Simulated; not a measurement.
Consider the ligand exchange at the Si–N bond: `CN([SiH3])[SiH2]F` + `O[Si]F` → `F[Si]O[SiH3]` + `CN[SiH2]F`.

Computed with an electronic-structure code on PBE0-D4/def2-TZVP structures; ΔE is electronic, products minus reactants. CBS: MP2 limit from def2 TZ/QZ plus the TZ coupled-cluster correction, frozen cores. This one scheme is used for every species. DFT in def2-TZVPP. B3LYP here is the variant with VWN-RPA as its local correlation; programs differ in this. One conformer a species, not always the lowest.

| level | ΔE (kJ/mol) | difference from CCSD(T)/CBS |
| --- | --- | --- |
| PBE-D4 | -41.4 | 5.0 |
| PBE0-D4 | -43.9 | 2.5 |
| PBE | -45.3 | 1.1 |
| B3LYP | -56.8 | -10.4 |
| HF/def2-TZVPP | -67.4 | -21.0 |
| SCS-MP2/def2-TZVPP | -49.3 | -2.9 |
| CCSD/def2-TZVPP | -49.4 | -3.0 |
| CCSD(T)/def2-TZVPP | -46.2 | 0.2 |
| HF/def2-QZVPP | -68.6 | -22.2 |
| SCS-MP2/def2-QZVPP | -49.8 | -3.4 |
| CCSD(T)/CBS | -46.4 | 0 |

Largest T1 diagnostic among the species: 0.015.

The D4 term adds +6.2 kJ/mol with B3LYP and +3.4 kJ/mol with PBE0; it sums over pairs of atoms, weighted by their polarisabilities, and B3LYP, whose exchange is more repulsive, gets the larger term. In def2-TZVPP, CCSD(T) changes the Hartree–Fock value by +21.2 kJ/mol (the triples alone add +3.2 kJ/mol) and MP2 changes it by +22.7 kJ/mol.

CCSD(T)/CBS has its own doubt, a few kJ/mol and more with outer-core shells, so smaller differences from it don't rank the levels.

Wall-clock times of runs on species here (4 to 13 atoms): PBE-D4/def2-TZVPP single point (4 runs), 0.9 to 3.2 s each on 2 to 4 threads; PBE0-D4/def2-TZVP vibrational analysis (3 runs), 25 s to 3.2 min each on 2 threads. They ran on AMD EPYC 7R13 or Intel Xeon Platinum 8581C (where recorded). Some hosts were shared with other jobs. The program was a development build.
